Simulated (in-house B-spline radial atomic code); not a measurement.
**Binding energies in Rn⁸⁺**

NIST's tabulated ground configuration is [Xe] 4f14 5d10; each binding energy is the energy of the ion with one electron taken from that subshell, relaxed, less that of the parent. Method: Dirac-Hartree-Fock, average of configuration, Fermi nucleus of rms radius 5.6915 fm. Calculated with a B-spline radial code for spherical atoms. Energies include first-order Breit, QED and recoil terms.

```tsv
subshell	X-ray name	binding energy (eV)	-ε (eV)	relaxation (eV)
1s	K	98508.5	99185.4	95.1
2s	L1	18170.4	18303.6	55.7
2p1/2	L2	17445.8	17583.6	61.0
2p3/2	L3	14726.8	14828.9	56.1
3s	M1	4597.7	4643.8	29.8
3p1/2	M2	4272.5	4319.1	31.2
3p3/2	M3	3651.5	3688.7	28.5
3d3/2	M4	3129.5	3167.4	31.9
3d5/2	M5	3001.5	3036.6	31.0
4s	N1	1212.4	1227.7	11.4
4p1/2	N2	1068.9	1083.8	11.5
4p3/2	N3	911.4	923.2	10.1
4d3/2	N4	679.1	690.1	10.1
4d5/2	N5	649.8	659.9	9.7
4f5/2	N6	344	353.9	10.1
4f7/2	N7	337.2	346.6	9.8
5s	O1	327.2	330.4	2.4
5p1/2	O2	273.3	276.1	2.1
5p3/2	O3	240.3	242.2	1.7
5d3/2	O4	158.6	159.9	1.3
5d5/2	O5	153.9	155.0	1.1
```

Relaxation = -ε minus the binding energy without Breit, QED and recoil terms.

Emission lines follow as differences of binding energies, with λ = 12398.42 eV·Å / E:

```csv
line,holes,energy (eV),wavelength (Å)
K-L3,1s → 2p3/2,83781.7,0.14798
K-L2,1s → 2p1/2,81062.7,0.15295
K-M3,1s → 3p3/2,94857.0,0.13071
L3-M5,2p3/2 → 3d5/2,11725.3,1.0574
L2-M4,2p1/2 → 3d3/2,14316.3,0.86604
L1-M3,2s → 3p3/2,14518.9,0.85395
L3-M1,2p3/2 → 3s,10129.1,1.224
L2-N4,2p1/2 → 4d3/2,16766.7,0.73947
M5-N7,3d5/2 → 4f7/2,2664.3,4.6535
M4-N6,3d3/2 → 4f5/2,2785.5,4.4511
```

(1) What screening constant σ does Moseley's law, E = (3/4)·13.6057 eV·(Z - σ)², need for K-L3?

Moseley's non-relativistic formula needs a falling, then negative, screening constant for heavy elements, because relativity binds the 1s electron more strongly than the formula allows.

(2) What does it cost to remove both a 1s and a 4d3/2 electron?

(3) What does it cost to remove both a 4d5/2 and a 5d3/2 electron?

(4) What does it cost to remove both a 3d3/2 and a 5s electron?

Answers

(1) σ = -4.61.

(2) 99241 eV, which is 53.38 eV more than the two single binding energies together.

(3) 833.18 eV, which is 24.79 eV more than the two single binding energies together.

(4) 3487.2 eV, which is 30.48 eV more than the two single binding energies together.

Timing: 35 timed runs behind this took 1.2 to 2.4 s of wall time each (median 1.8 s), on one thread (processor not recorded).
